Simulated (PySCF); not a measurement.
F3GeH3Si. Atoms are numbered in the order given.

```xyz
8

F      1.3727    -0.7925    -1.0015
Ge     0.0000     0.0000    -0.3034
F      0.0000     1.5851    -1.0015
F     -1.3727    -0.7925    -1.0015
Si     0.0000     0.0000     2.0843
H      1.2289     0.7095     2.5229
H      0.0000    -1.4190     2.5229
H     -1.2289     0.7095     2.5229
```
Charge 0, spin multiplicity 1.

Geometry: B3LYP-D3(BJ)/def2-SVP. The structure was generated by enumeration, and PubChem lists no compound with its InChIKey, so it may never have been made.

The numbers are results of PySCF with r2SCAN/def2-TZVP, not measurements.

ESP charges are fitted to the potential on shells at 1.4 to 2.0 van der Waals radii. Atomic charges (e):

```tsv
atom	meta-Löwdin	Mulliken	ESP fit	Löwdin	IAO
F1	-0.49	-0.36	-0.27	-0.12	-0.51
Ge2	1.36	1.01	0.71	0.26	1.43
F3	-0.49	-0.36	-0.27	-0.12	-0.51
F4	-0.49	-0.36	-0.27	-0.12	-0.51
Si5	0.23	0.03	-0.01	0.15	0.32
H6	-0.05	0.01	0.04	-0.02	-0.08
H7	-0.05	0.01	0.04	-0.02	-0.08
H8	-0.05	0.01	0.04	-0.02	-0.08
```
